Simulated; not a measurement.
Start from `C[O][Ge]([F])([F])[F]` and change one atom or group to get `[F][Ge]([F])([F])[Cl]`.

PBE0-D4/def2-TZVP geometries, multiplicity 1. Each molecule was computed in one conformer, which needn't be the lowest.

Scalar relativity is left out up to krypton.

```tsv
property	`C[O][Ge]([F])([F])[F]`
size of the dipole moment (B3LYP/def2-TZVPP) / D	2.65
LUMO energy (PBE/def2-TZVPP) / eV	-2.18
HOMO–LUMO gap (PBE/def2-TZVPP) / eV	5.51
HOMO energy (PBE0/def2-TZVPP) / eV	-9.39
size of the dipole moment (ωB97M-V/def2-TZVPP) / D	2.61
HOMO energy (ωB97M-V/def2-TZVPP) / eV	-11.82
```

(1) Give the same properties after the change, and the shifts. (An estimate is asked.)

## Answers

(1) The calculation gave: 
```json
{"property": "size of the dipole moment (B3LYP/def2-TZVPP) / D", "`[F][Ge]([F])([F])[Cl]`": "1.26", "shift": "-1.39"}
{"property": "LUMO energy (PBE/def2-TZVPP) / eV", "`[F][Ge]([F])([F])[Cl]`": "-2.87", "shift": "-0.69"}
{"property": "HOMO–LUMO gap (PBE/def2-TZVPP) / eV", "`[F][Ge]([F])([F])[Cl]`": "6.23", "shift": "0.72"}
{"property": "HOMO energy (PBE0/def2-TZVPP) / eV", "`[F][Ge]([F])([F])[Cl]`": "-10.66", "shift": "-1.27"}
{"property": "size of the dipole moment (ωB97M-V/def2-TZVPP) / D", "`[F][Ge]([F])([F])[Cl]`": "1.24", "shift": "-1.37"}
{"property": "HOMO energy (ωB97M-V/def2-TZVPP) / eV", "`[F][Ge]([F])([F])[Cl]`": "-12.97", "shift": "-1.15"}
```

With PBE0 the HOMO falls by 1.27 eV and the LUMO falls by 0.74 eV, so the gap widens by about 0.53 eV. PBE moves the HOMO by -1.41 eV and ωB97M-V by -1.15 eV. Dipoles are sizes alone; their direction can turn.

B3LYP here is the variant with VWN-RPA as its local correlation; programs differ in this.

Positive LUMOs are unbound, so they and the gaps depend on the basis.

Wall-clock times of runs on species here (5 to 9 atoms): PBE0-D4/def2-TZVPP single point (2 runs), 2 to 24 s each on 2 threads; wB97M-V/def2-TZVPP single point (2 runs), 7 to 34 s each on 2 threads; B97M-V/def2-TZVPP single point (2 runs), 3.7 to 41 s each on 2 threads; PBE0-D4/def2-TZVP vibrational analysis, 60 s on 2 threads; PBE0-D4/def2-TZVP relaxation (2 runs), 14 s to 2.1 min each on 2 threads, plus one NVIDIA H100 GPU for one of the runs. The processor wasn't recorded. Some GPUs were shared, and the program was a development build.
